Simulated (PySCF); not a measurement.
**`B[Si@@H]1C[C@@H]1CF`, C$_{3}$H$_{8}$BFSi**

Geometry:
```csv
atom,x (Å),y (Å),z (Å)
B1,2.019,0.943,-0.691
Si2,1.205,-0.563,0.139
C3,-0.406,-1.296,-0.613
C4,-0.669,-0.486,0.618
C5,-1.419,0.800,0.465
F6,-1.021,1.725,1.414
H7,1.409,1.683,-1.364
H8,3.162,1.160,-0.558
H9,1.784,-1.617,0.981
H10,-0.776,-0.883,-1.540
H11,-0.590,-2.357,-0.538
H12,-0.965,-1.043,1.498
H13,-2.500,0.671,0.610
H14,-1.233,1.262,-0.509
```

Computed, not measured: TDDFT B3LYP/def2-SVPD circular dichroism and optical rotation, one conformer, gas phase (PySCF). Geometry: GFN2-xTB.

The molecule is flexible and this is one conformer; a measurement averages over conformers.

Draw the ECD and absorption spectra from the lowest 8 states, each a Gaussian of half-width 0.2 eV at 1/e height.


```tsv
E (eV)	λ (nm)	Δε (L mol⁻¹ cm⁻¹)	ε (L mol⁻¹ cm⁻¹)
3.40	365	+0.02	33.3
3.55	349	+0.40	806
3.70	335	+3.17	6340
3.85	322	+8.09	16200
4.00	310	+6.71	13400
4.15	299	+1.81	3610
4.30	288	+0.30	351
4.45	279	+0.73	198
4.60	270	+1.25	324
4.75	261	+0.64	187
4.90	253	-0.39	102
5.05	246	-1.62	220
5.20	238	-1.66	223
5.35	232	-0.60	74.8
5.50	225	-0.65	19
5.65	219	-2.52	50.7
5.80	214	-5.42	181
5.95	208	-9.54	692
6.10	203	-9.06	1450
6.25	198	+1.08	2530
```
Δε uses R in velocity form, ε uses f in length form. Only the states computed contribute, so the short-wavelength end is incomplete.

The PySCF run behind this (14 atoms in its input) took 40 s of wall time on one thread of Arm Neoverse V1, with a peak memory of 0.85 GiB. The host was shared with other jobs, which can slow a run.
